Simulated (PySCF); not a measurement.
B(F)(Me)2(OH2) (C₂H₈BFO), SMILES CB(C)F.O (of its parts, which are bonded in the computed structure), neutral, multiplicity 1.

Geometry: B3LYP-D3(BJ)/def2-SVP. The structure was generated by enumeration; whether it is a known compound was not checked.

These are TDA-PBE0/def2-SVPD run with PySCF values and carry that method's errors.

Vertical excitations.  State labels are in the subgroup Cs.

```
state  symmetry  energy (eV)  λ (nm)      f                                            main pairs
-----  --------  -----------  ------  -----  ----------------------------------------------------
S1           A"         6.63     187  0.017                                        HOMO→LUMO 99 %
S2           A'         7.92     157  0.080                                      HOMO−1→LUMO 89 %
S3           A"         8.08     153  0.041                                      HOMO→LUMO+1 94 %
S4           A'         8.31     149  0.032                                      HOMO→LUMO+2 91 %
S5           A"         8.68     143  0.001  HOMO−2→LUMO 52 %, HOMO→LUMO+3 32 %, HOMO→LUMO+5 10 %
S6           A"         8.70     142  0.002  HOMO−2→LUMO 46 %, HOMO→LUMO+3 31 %, HOMO→LUMO+5 17 %
S7           A'         9.00     138  0.042                    HOMO−4→LUMO 46 %, HOMO−5→LUMO 44 %
S8           A"         9.03     137  0.000                                      HOMO−3→LUMO 97 %
S9           A"         9.16     135  0.001                    HOMO→LUMO+5 67 %, HOMO→LUMO+3 30 %
S10          A'         9.20     135  0.054                    HOMO−4→LUMO 50 %, HOMO−5→LUMO 46 %
T1           A"         6.55     189      0                                        HOMO→LUMO 99 %
T2           A'         7.64     162      0                                      HOMO−1→LUMO 89 %
T3           A"         7.76     160      0  HOMO→LUMO+1 62 %, HOMO→LUMO+5 17 %, HOMO→LUMO+3 13 %
T4           A'         8.12     153      0                                      HOMO→LUMO+2 95 %
```
Triplets are in the Tamm–Dancoff approximation.
